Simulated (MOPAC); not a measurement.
MOPAC input (PM6):

```
PM6 FORCE THERMO(298,298) PRECISE LET CHARGE=1 GEO-OK AUX(PRECISION=9) THREADS=1
CHF2

F    -1.05019337 1   -0.24481697 1    0.02155567 1
C     0.00238782 1    0.46312370 1   -0.01426376 1
F     1.04761409 1   -0.25645041 1   -0.00611719 1
H     0.00815389 1    1.58901576 1   -0.04893962 1
```

From the last part of the output:

```
     H    4   0.534594   2.949384   0.534632   3.338065

          HEAT OF FORMATION =     146.851466 KCALS/MOLE

          ZERO POINT ENERGY      11.051 KCAL/MOL

           NORMAL COORDINATE ANALYSIS (Total motion = 1 Angstrom)

   Root No.       1         2         3         4         5         6

                 1 A1      1 B1      1 B2      2 A1      2 B2      3 A1

                 553.6     929.1    1046.5    1319.4    1451.4    2430.6

           1   -0.1482    0.0000   -0.0409    0.1817   -0.1602   -0.0025
           2   -0.2051   -0.0000    0.0212   -0.0030   -0.0054   -0.0006
           3   -0.0000    0.0322    0.0000   -0.0000   -0.0000   -0.0000
           4   -0.1419   -0.0000   -0.0053   -0.1706    0.3704    0.0449
           5    0.2085    0.0000   -0.0036    0.2507    0.2521   -0.0659
           6    0.0000   -0.1664   -0.0000    0.0000    0.0000    0.0000
           7    0.2452    0.0000    0.0047   -0.0638   -0.0638    0.0015
           8    0.0627   -0.0000   -0.0459   -0.1701   -0.1470    0.0021
           9   -0.0000    0.0322   -0.0000   -0.0000    0.0000   -0.0000
          10   -0.1360    0.0000    0.7451   -0.1876   -0.1913   -0.5150
          11    0.1998   -0.0000    0.5072    0.2756   -0.1302    0.7565
          12   -0.0000    0.7692    0.0000   -0.0000   -0.0000    0.0000

           MASS-WEIGHTED COORDINATE ANALYSIS (NORMAL COORDINATES)

   Root No.       1         2         3         4         5         6

                 1 A1      1 B1      1 B2      2 A1      2 B2      3 A1

                 553.6     929.1    1046.5    1319.4    1451.4    2430.6

           1   -0.3580    0.0000   -0.1880    0.5037   -0.3764   -0.0113
           2   -0.4954   -0.0000    0.0975   -0.0083   -0.0128   -0.0027
           3   -0.0000    0.1426    0.0000   -0.0000   -0.0000   -0.0000
           4   -0.2726   -0.0000   -0.0193   -0.3762    0.6919    0.1620
           5    0.4004    0.0000   -0.0132    0.5527    0.4710   -0.2380
           6    0.0000   -0.5860   -0.0000    0.0000    0.0000    0.0000
           7    0.5922    0.0000    0.0218   -0.1770   -0.1499    0.0066
           8    0.1514   -0.0000   -0.2107   -0.4717   -0.3455    0.0096
           9   -0.0000    0.1426   -0.0000   -0.0000    0.0000   -0.0000
          10   -0.0757    0.0000    0.7885   -0.1198   -0.1035   -0.5388
          11    0.1111   -0.0000    0.5367    0.1760   -0.0705    0.7915
          12   -0.0000    0.7848    0.0000   -0.0000   -0.0000    0.0000

          DESCRIPTION OF VIBRATIONS

 VIBRATION          1    1A1         ATOM PAIR     ENERGY CONTRIBUTION    RADIAL
 FREQUENCY           553.60         F 1 -- F 3         +31.7% (112.6%)    100.0%
 TRANSITION DIPOLE   1.6057         C 2 -- F 3         +24.5% ( 98.9%)      0.9%
 TRAVEL (Ang.)       0.1429         F 1 -- C 2         +24.5% ( 98.9%)      0.9%
 REDUCED MASS        5.9662         C 2 -- H 4         +19.3% ( 87.9%)    100.0%
 EFFECTIVE MASS     19.3809
 FORCE CONSTANT      1.0773

 VIBRATION          2    1B1         ATOM PAIR     ENERGY CONTRIBUTION    RADIAL
 FREQUENCY           929.10         C 2 -- H 4         +77.6% ( 95.9%)      0.0%
 TRANSITION DIPOLE   0.0630         C 2 -- F 3         +11.1% ( 36.4%)      0.0%
 TRAVEL (Ang.)       0.2000         F 1 -- C 2         +11.1% ( 36.4%)      0.0%
 REDUCED MASS        1.8143         F 1 -- F 3          +0.1% (  4.1%)      0.0%
 EFFECTIVE MASS      3.9421
 FORCE CONSTANT      0.9227

 VIBRATION          3    1B2         ATOM PAIR     ENERGY CONTRIBUTION    RADIAL
 FREQUENCY          1046.51         C 2 -- H 4         +90.8% ( 93.0%)      0.0%
 TRANSITION DIPOLE   0.2330         F 1 -- F 3          +4.7% ( 21.3%)      0.0%
 TRAVEL (Ang.)       0.2660         F 1 -- C 2          +2.3% ( 14.7%)     69.9%
 REDUCED MASS        0.9106         C 2 -- F 3          +2.3% ( 14.7%)     69.9%
 EFFECTIVE MASS      2.0428
 FORCE CONSTANT      0.5876

 VIBRATION          4    2A1         ATOM PAIR     ENERGY CONTRIBUTION    RADIAL
 FREQUENCY          1319.40         C 2 -- F 3         +35.7% ( 82.3%)     71.1%
 TRANSITION DIPOLE   2.1357         F 1 -- C 2         +35.7% ( 82.3%)     71.1%
 TRAVEL (Ang.)       0.1027         F 1 -- F 3         +14.7% ( 52.9%)    100.0%
 REDUCED MASS        4.8502         C 2 -- H 4         +13.9% ( 51.5%)    100.0%
 EFFECTIVE MASS     15.4122
 FORCE CONSTANT      4.9746

 VIBRATION          5    2B2         ATOM PAIR     ENERGY CONTRIBUTION    RADIAL
 FREQUENCY          1451.35         F 1 -- C 2         +35.4% ( 86.2%)     83.0%
 TRANSITION DIPOLE   4.3184         C 2 -- F 3         +35.4% ( 86.2%)     83.0%
 TRAVEL (Ang.)       0.0835         C 2 -- H 4         +24.9% ( 72.3%)      0.0%
 REDUCED MASS        6.6608         F 1 -- F 3          +4.3% ( 30.1%)      0.0%
 EFFECTIVE MASS     13.6360
 FORCE CONSTANT      8.2665

 VIBRATION          6    3A1         ATOM PAIR     ENERGY CONTRIBUTION    RADIAL
 FREQUENCY          2430.59         C 2 -- H 4         +96.3% (100.0%)    100.0%
 TRANSITION DIPOLE   1.4294         C 2 -- F 3          +1.9% ( 13.9%)     35.2%
 TRAVEL (Ang.)       0.1727         F 1 -- C 2          +1.9% ( 13.9%)     35.2%
 REDUCED MASS        0.9298
 EFFECTIVE MASS      1.5436
 FORCE CONSTANT      3.2363

      SYMMETRY NUMBER FOR POINT-GROUP C2v =  2

          SYSTEM IS A GROUND STATE

 CHF2

          MOLECULE IS NOT LINEAR

          THERE ARE  6 GENUINE VIBRATIONS IN THIS SYSTEM
          THIS THERMODYNAMICS CALCULATION IS LIMITED TO
          MOLECULES WHICH HAVE NO INTERNAL ROTATIONS

                    CALCULATED THERMODYNAMIC PROPERTIES
                                          *
   TEMP. (K)   PARTITION FUNCTION   H.O.F.    ENTHALPY  HEAT CAPACITY ENTROPY
                                   KCAL/MOL   CAL/MOLE    CAL/K/MOL  CAL/K/MOL

 298.00  VIB.     0.1096D+01                   177.2190     2.1498     0.7774
         ROT.     0.4712D+04                   888.2803     2.9808    19.7883
         INT.     0.5166D+04                  1065.4993     5.1306    20.5657
         TRA.     0.3523D+27                  1480.4672     4.9680    37.7096
         TOT.                      146.851    2545.9665    10.0986    58.2752

   *: NOTE: HEATS OF FORMATION ARE RELATIVE TO THE
            ELEMENTS IN THEIR STANDARD STATE AT 298K
              (=  Standard Enthalpy of Formation).

            Hvib:  Zero-point energy is not included.
                   frequencies of less than zero cm-1 are not included.
            Hrot = (3/2)RT
            Htra = (3/2)RT + pV = (5/2)RT

            Heat capacity is Cp, not Cv

          For more information, see: HTTP://OpenMOPAC.net/Manual/thermochemistry.html

           FORCE CONSTANT IN CARTESIAN COORDINATES (Millidynes/A)

    ATOM   CHEMICAL       X               Y               Z
   NUMBER   SYMBOL  FORCE CONSTANT  FORCE CONSTANT  FORCE CONSTANT

      1       F        9.164492        0.968281        0.195154
      2       C       10.143834        9.788288        2.095834
      3       F        2.356215        7.776558        0.195154
      4       H        1.452115        2.425795        0.315453

 **********************
 *                    *
 * JOB ENDED NORMALLY *
 *                    *
 **********************
```

The dipole moment of an ion depends on the origin.
